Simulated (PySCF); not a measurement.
**NMR parameters of (H2Ga-mu-NHMe)3**

(H2Ga-mu-NHMe)3, C3H18Ga3N3, point group C1.

Bonds: Ga1-N4, Ga1-N14, N4-C5, N4-Ga6, Ga6-N9, N9-C10, N9-Ga11, Ga11-N14, N14-C15. Ga1 carries H2, H3; N4 carries H16; C5 carries H17, H18, H19; Ga6 carries H7, H8; N9 carries H20; C10 carries H21, H22, H23; Ga11 carries H12, H13; N14 carries H24; C15 carries H25, H26, H27.

GIAO calculations in PySCF 2.14 on the PBE0-D3(BJ)/def2-SVP structure: isolated species, non-relativistic, equivalent atoms averaged; basis pcSseg-1 (pcSseg-2 on Ga).

(1) Give the isotropic shieldings (ppm) with B3LYP, PBE, PBE0.

(2) And the chemical shifts, against references computed in the same way?

(3) Which part of the shielding of Ga1/Ga6/Ga11 depends on the functional?

Results:

(1) 
```csv
atoms,environment,B3LYP,PBE,PBE0
Ga1/Ga6/Ga11,"Ga bonded to 2 N, 2 H",1455,1410,1480
N4/N9/N14,"nitrogen bonded to C, 2 Ga, H",232.6,228.8,241.0
C5/C10/C15,"carbon bonded to N, 3 H",144.8,145.0,150.6
H2/H3/H7/H8/H12/H13,hydrogen on a Ga bonded to 2 N,27.14,26.71,26.99
H17/H18/H19/H21/H22/H23/H25/H26/H27,hydrogen on a carbon bonded to N,28.82,28.59,28.71
H16/H20/H24,"hydrogen on a nitrogen bonded to C, 2 Ga",30.89,30.44,30.77
HOMO–LUMO gap (eV),–,7.26,5.68,7.67
```

(2) 
| atoms | nucleus, reference | B3LYP | PBE | PBE0 |
| --- | --- | --- | --- | --- |
| Ga1/Ga6/Ga11 | ⁷¹Ga, [Ga(H2O)6]3+ | 344 | 337 | 337 |
| N4/N9/N14 | ¹⁵N, NH3 | 31.0 | 36.3 | 24.7 |
| C5/C10/C15 | ¹³C, TMS | 34.4 | 35.0 | 33.8 |
| H2/H3/H7/H8/H12/H13 | ¹H, TMS | 4.24 | 4.49 | 4.28 |
| H17/H18/H19/H21/H22/H23/H25/H26/H27 | ¹H, TMS | 2.56 | 2.61 | 2.56 |
| H16/H20/H24 | ¹H, TMS | 0.49 | 0.75 | 0.50 |

(3) Diamagnetic: B3LYP 2645, PBE 2646, PBE0 2645 ppm; paramagnetic: B3LYP -1190, PBE -1235, PBE0 -1165 ppm. The diamagnetic part, set mainly by inner electrons, hardly moves; the paramagnetic part goes with low-lying magnetically allowed excitations and carries the spread.

Relativistic effects, spin–orbit coupling among them, are left out; they matter for Ga and for the light atoms bonded to it. The averaged Ga atoms aren't alike in the static structure (σ from 1449 to 1465 ppm); the average presumes fast exchange among these sites. Experimental scales use liquid or dissolved standards, which lie at an offset from isolated NH3 (liquid NH3: subtract about 20 ppm).

Wall-clock times with 27 atoms in the input: B3LYP/pcSseg-1 Ga:pcSseg-2 NMR shielding, 87 s; PBE/pcSseg-1 Ga:pcSseg-2 NMR shielding, 91 s; PBE0/pcSseg-1 Ga:pcSseg-2 NMR shielding, 1.7 min. They ran on 2 threads of Intel Xeon 6975P-C. Each time covers all that its run computed. The hosts were shared with other jobs.
